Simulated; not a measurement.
## Which method gave which barrier?

Saddle point of C3H5BF2, singlet (CH₃BF₂ ([CH3][B]([F])[F]) + C₂H₂ (C#C) → C₃H₅BF₂ ([CH3][CH][CH][B]([F])[F]); bonds formed: B1–C5, C2–C6; bonds broken: B1–C2), PBE0-D4/def2-TZVP structure:

```
atom    x (Å)    y (Å)    z (Å)
  B1  -0.4329  -0.5784  -0.4004
  C2   0.9220   0.4768  -0.6307
  F3  -1.3572  -0.2186  -1.3556
  F4   0.0613  -1.8579  -0.5213
  C5  -1.1260  -0.4031   1.1224
  C6  -0.1907   0.4158   1.1411
  H7   1.0325   0.0587  -1.6398
  H8   1.8420   0.2727  -0.0871
  H9   0.7412   1.5446  -0.7347
 H10  -1.9600  -0.8863   1.5911
 H11   0.4679   1.1759   1.5149
```

Computed with an electronic-structure code (basis: def2-TZVPP, with def2-QZVPP for the basis limit); correlated methods freeze the cores. B3LYP uses VWN-RPA correlation. Extrapolation: Hartree–Fock as exp(−7.88 √X), correlation as X^−2.97. Four methods, as single points on the PBE0-D4 structures, gave these electronic barriers from the start structure: 21.72, 41.76, 45.18, 59.01 kcal/mol.

Task: The methods were, in alphabetical order, B3LYP-D4, BHLYP-D4, HF, SPW92. Which gave which? (A judgement: the text doesn't fix the answer.)

Result: The calculation gives: SPW92 21.72; B3LYP-D4 41.76; BHLYP-D4 45.18; HF 59.01 kcal/mol. For comparison, CCSD(T) at an estimated basis limit (MP2 extrapolated from triple and quadruple zeta, plus CCSD(T) − MP2 in triple zeta) gives 43.02 kcal/mol.

T1 diagnostic: at most 0.016. The start structure is not quite a true minimum (one mode of 27i cm⁻¹).

Labels in which every atom is bracketed show which atoms are joined, not bond orders.

For scale, one of the runs: CCSD(T)/def2-TZVPP, 256 basis functions, launched by `dft run in.yaml --threads 8 --pin off --events-out ev --progress --plain --max-ram 19148MiB`. Hardware: 8 CPU threads of an Intel Xeon Platinum 8259CL, shared host. Wall time 78 s; peak host memory 6.5 GiB.
